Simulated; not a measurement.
Pu XCIII, 2 electrons, occupied as [He]. All-electron calculation, scalar-relativistic Kohn-Sham, PBEsol, spin-polarised, spherical densities, finite nucleus; Fermi nuclear charge, rms radius 5.8948 fm. Program: a radial shooting solver on a logarithmic mesh with Libxc functionals.

Unscreened Slater integrals over Kohn-Sham orbitals (eV). They are taken over the spin-up orbitals. Empty in this configuration: 2s.

F0(1s,1s): 1987.9
F0(1s,2s): 663.46
G0(1s,2s): 74.330
F0(2s,2s): 463.08

The calculation behind this took 0.05 s (wall time) on one thread (processor not recorded).
